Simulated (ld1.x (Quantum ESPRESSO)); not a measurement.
# Scattering properties, RRKJ potential for fluorine (F)

ld1.x (Quantum ESPRESSO) 7.5 input, shortened:

```
&input
   title='F', zed=9., rel=1, dft='REVPBE', iswitch=3,
   config='[He] 2s2 2p5'
 /
 &inputp
   pseudotype=2, tm=.false., rho0=0.001, lloc=0,
   nlcc=.false.
 /
2
2P  2  1   5.00   0.00  1.60  1.60  0.0
1S  1  0   2.00   0.00  0.30  0.30  0.0
 &test
   configts(1)='1s2 2s2 2p5'
 /
```

Occupied shells without a wave of their own: 2s. They enter only through the test configuration that unscreens the potential.

The phase is arctan(r·u′/u) with u = r·R(r), unwrapped; energies in Ry, scanned from -51 to 5 Ry. A pole is an energy at which the radial function vanishes at the test radius. The pseudo phase is shifted by a multiple of π to meet the all-electron one at the reference energy, and phase errors are pseudo minus all-electron; the curves can meet again beyond the range given. Levels narrower than the energy grid can be missing from the lists of poles.

| channel | radius (bohr) | reference energy (Ry) | poles, all-electron | poles, pseudo | unbroken range about the reference energy with phases within 0.05 rad | phase error 1 Ry above the reference energy (rad) |
| --- | --- | --- | --- | --- | --- | --- |
| s | 1.75 | -48.78 | -1.56 | -1.40 | below -3.1 | +0.000 |
| p | 1.75 | -0.81 | -0.10 | -0.08, 2.60 | below 2.4 | +0.006 |

A Bessel basis up to 400 Ry misses an occupied level by 2.88 Ry, so cutoffs and ghosts were not judged. The potential misses its own reference levels by up to 1.5 eV, so it is not fit for use.

Phases in the s channel:

```
E (Ry)  all-electron  pseudo
-51.00         1.490   1.490
-49.60         1.489   1.489
-48.20         1.488   1.488
-46.80         1.486   1.486
-45.40         1.485   1.485
-44.00         1.484   1.484
-42.60         1.482   1.482
-41.20         1.481   1.481
-39.80         1.479   1.479
-38.40         1.477   1.478
-37.00         1.476   1.476
-35.60         1.474   1.474
-34.20         1.472   1.472
-32.80         1.470   1.470
-31.40         1.467   1.467
-30.00         1.465   1.465
-28.60         1.462   1.462
-27.20         1.459   1.459
-25.80         1.456   1.456
-24.40         1.453   1.453
-23.00         1.449   1.449
-21.60         1.445   1.445
-20.20         1.440   1.440
-18.80         1.435   1.435
-17.40         1.430   1.430
-16.00         1.423   1.423
-14.60         1.416   1.416
-13.20         1.407   1.407
-11.80         1.396   1.396
-10.40         1.383   1.383
 -9.00         1.366   1.366
 -7.60         1.343   1.343
 -6.20         1.309   1.309
 -4.80         1.245   1.247
 -3.40         1.033   1.052
 -2.00        -1.358  -1.243
 -0.60        -1.743  -1.719
  0.80        -1.896  -1.872
  2.20        -2.138  -2.090
  3.60        -2.911  -2.744
  5.00        -4.084  -3.989
```

Cost: the run behind this took 1.1 s on one thread (processor not recorded).
